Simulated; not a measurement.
Reaction (redistribution): `NB(O)[SiH](F)F` + `BOCN` → `BOC[SiH](F)F` + `NB(N)O`

Program: an electronic-structure code. Geometries: PBE0-D4/def2-TZVP. ΔE: electronic, gas phase. CCSD(T)/CBS is the MP2 limit (def2-TZVPP, def2-QZVPP) plus CCSD(T) − MP2 in def2-TZVPP, frozen cores. Functionals use def2-TZVPP. B3LYP here is the variant with VWN-RPA as its local correlation; programs differ in this. One conformer a species, not always the lowest.

| level | ΔE (kcal/mol) | difference from CCSD(T)/CBS |
| --- | --- | --- |
| PBE0-D4 | -29.5 | 2.4 |
| B3LYP-D4 | -30.6 | 1.3 |
| ωB97X-V | -30.2 | 1.7 |
| ωB97M-V | -32.2 | -0.3 |
| B2PLYP | -31.2 | 0.7 |
| PBE | -27.0 | 4.9 |
| r2SCAN | -31.2 | 0.7 |
| HF/def2-TZVPP | -34.1 | -2.2 |
| MP2/def2-TZVPP | -32.6 | -0.7 |
| SCS-MP2/def2-TZVPP | -31.9 | 0.0 |
| CCSD/def2-TZVPP | -31.8 | 0.1 |
| CCSD(T)/def2-TZVPP | -31.0 | 0.9 |
| SCS-MP2/def2-QZVPP | -32.5 | -0.6 |
| HF/CBS(def2) | -34.4 | -2.5 |
| MP2/CBS(def2) | -33.5 | -1.6 |
| CCSD/CBS(def2) | -32.7 | -0.8 |
| CCSD(T)/CBS | -31.9 | 0 |

Largest T1 diagnostic among the species: 0.013.

From PBE to PBE0 (25 % exact exchange), in def2-TZVPP and without D4, ΔE moves by −2.4 kcal/mol. In def2-TZVPP, CCSD(T) changes the Hartree–Fock value by +3.1 kcal/mol (the triples alone add +0.8 kcal/mol) and MP2 changes it by +1.5 kcal/mol.

CCSD(T)/CBS has its own doubt, a few kJ/mol and more with outer-core shells, so smaller differences from it don't rank the levels.

Wall times of runs on species here (9 to 11 atoms): PBE0-D4/def2-TZVPP single point (4 runs), 2 to 3.1 s each; B97M-V/def2-TZVPP single point (3 runs), 4.4 to 10 s each; MP2/def2-QZVPP single point (4 runs), 15 to 22 s each; PBE0-D4/def2-TZVP vibrational analysis (3 runs), 78 s to 2 min each. They ran on 2 to 4 threads of various Arm Neoverse and Intel Xeon processors (where recorded). Some hosts were shared with other jobs. The program was a development build.
